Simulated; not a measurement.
Reactions of CH$_{7}$NSi$_{2}$ (`[SiH3]C1N[SiH2]1`).

Computed with an electronic-structure code on PBE0-D4/def2-TZVP structures; ΔE is electronic, products minus reactants. CCSD(T)/CBS is the MP2 limit (def2-TZVPP, def2-QZVPP) plus CCSD(T) − MP2 in def2-TZVPP, frozen cores. This one scheme is used for every species, atoms too. Open shells (•) are unrestricted, without spin–orbit coupling. Spin–orbit coupling would lower the free atoms: a little for C, Si. Elements past krypton have def2 core potentials. For Br, Ga, In outer-core shells are correlated without core-valence functions, so the limit isn't a true one: a few kJ/mol of doubt a bond, and 10 to 20 or more in all where bonds break to atoms. Scalar relativity is left out up to krypton. Each species was taken in one conformer, which may not be the lowest.

(1) Order these by ΔE at CCSD(T)/CBS, lowest first. (Best estimate.)
A. `[SiH3]C1N[SiH2]1` + `BNCC` → `BN([SiH3])CC` + `C1N[SiH2]1`
B. `[SiH3]C1N[SiH2]1` → `C1N[SiH2]1` + `[SiH2]`
C. `[SiH3]C1N[SiH2]1` + `[CH3][In]([NH2])[OH]` → `[CH3][In]([NH2])[O][SiH3]` + `C1N[SiH2]1`
D. `[SiH3]C1N[SiH2]1` + NH₃ → `NC1N[SiH2]1` + SiH₄
E. `[SiH3]C1N[SiH2]1` + `C[O][Ga]([OH])[Br]` → `C[O][Ga]([Br])[O][SiH3]` + `C1N[SiH2]1`
F. `[SiH3]C1N[SiH2]1` + `N=C[O][AlH2]` → `[AlH2][O]/C=N\[SiH3]` + `C1N[SiH2]1`
G. `[SiH3]C1N[SiH2]1` + H₂O → `OC1N[SiH2]1` + SiH₄
H. `[SiH3]C1N[SiH2]1` → C• + 7 H• + N• + 2 Si•

Largest T1 diagnostic: 0.015, for `N=C[O][AlH2]`.

## Answers

(1) C (-1.10 eV), E (-0.95 eV), F (-0.39 eV), A (-0.30 eV), D (+0.68 eV), G (+0.89 eV), B (+2.51 eV), H (+37.17 eV).

Wall-clock times of runs on species here (3 to 15 atoms): PBE0-D4/def2-TZVPP single point (16 runs), 0.2 to 11 s each on 2 to 4 threads, plus one NVIDIA H100 GPU for 2 of the runs; PBE0-D4/def2-TZVP vibrational analysis (14 runs), 0.8 s to 9.2 min each on 2 to 4 threads, plus one NVIDIA H100 GPU for 2 of the runs. They ran on various AMD EPYC and Arm Neoverse processors (where recorded). Some hosts and some GPUs were shared, and the program was a development build.
